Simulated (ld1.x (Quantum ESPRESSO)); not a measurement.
PBE TM dataset for U (Z = 92), scalar-relativistic all-electron reference.

- Element: U
- Generator: ld1.x (Quantum ESPRESSO) 7.5
- Type: norm-conserving Troullier–Martins (Kleinman–Bylander form)
- Functional: PBE
- Relativity: scalar-relativistic
- Frozen core: [Xe] 4f14 5d10
- Valence charge: 14
- Reference configuration: 5f3 6s2 6p6 6d1 7s1.75 7p0.25
- Partial waves: 6s (bound): rc 2.25 bohr; 6p (bound): rc 2.45 bohr; 6d (bound): rc 3.15 bohr; 5f (bound): rc 1.45 bohr
- Local potential: all-electron potential smoothed inside 2.25 bohr (lloc = -1)
- Core correction: a·sin(br)/r model core, default radius (core density twice the valence density)

Occupied shells without a wave of their own: 7p, 7s. They enter only through the test configuration that unscreens the potential, and ld1.x also counts them in the model core charge.

All-electron outer shells of the reference configuration (PBE, scalar-relativistic, ld1.x):

```
shell  level (eV)  outermost node (bohr)  outermost maximum (bohr)
   5p     -207.58                   0.41                      0.71
   5d      -99.34                   0.43                      0.80
   6s      -48.23                   0.78                      1.35
   6p      -23.60                   0.89                      1.61
   7s       -4.46                   1.75                      3.46
   5f       -3.70                   0.44                      1.05
   6d       -2.61                   1.07                      2.41
   7p       -1.33                   2.21                      4.97
```

Calculated quality:

```
Cutoffs needed           : 100 Ry and 120 Ry (the cutoffs (Ry, on a coarse ladder) from which the occupation-weighted sum of valence levels, in a spherical-Bessel basis at the reference potential, stays within 10 and 1 mRy of its value at 400 Ry)
Ghost test               : no extra level below or beside the all-electron valence levels (s, p, d, f tested) (spherical-Bessel basis up to 400 Ry, 20 bohr box)
Largest excitation error : -1146 meV (all-electron minus pseudo) for 5f3 6s2 6p6 6d1 7s0 7p0, out of 7 test configurations
```

ld1.x takes every shell without a wave as core, so the model core holds the 7p, 7s electrons as well and exchange and correlation see them twice. This cancels in the reference configuration, but the file is broken for other ones, and its errors say nothing about a proper core correction.

Generation and tests took about 4.2 s on one core of a shared server CPU.
